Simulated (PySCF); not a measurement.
Sb (SMILES [Sb]), quartet (core potentials on Sb).

Input for PySCF:
```python
from pyscf import gto, scf, dft

mol = gto.Mole()
mol.atom = '''
    Sb    0.000000    0.000000    0.000000
'''
mol.basis = 'def2-svp'
mol.ecp = {'Sb': 'def2-svp'}
mol.charge = 0
mol.spin = 3
mol.verbose = 4
mol.build()

mf = dft.UKS(mol)
mf.xc = 'b3lyp'
mf.kernel()
```

### Question
What <S^2> does PySCF with B3LYP/def2-SVP give?

### Answer
3.750

### Question
Estimate the number of basis functions that B3LYP/def2-SVP returns for this input.

### Answer
26

### Question
What is the computed HOMO energy (B3LYP/def2-SVP)?

### Answer
-6.07 eV

These values belong to the state on which the SCF converged, which isn't shown to be the lowest.
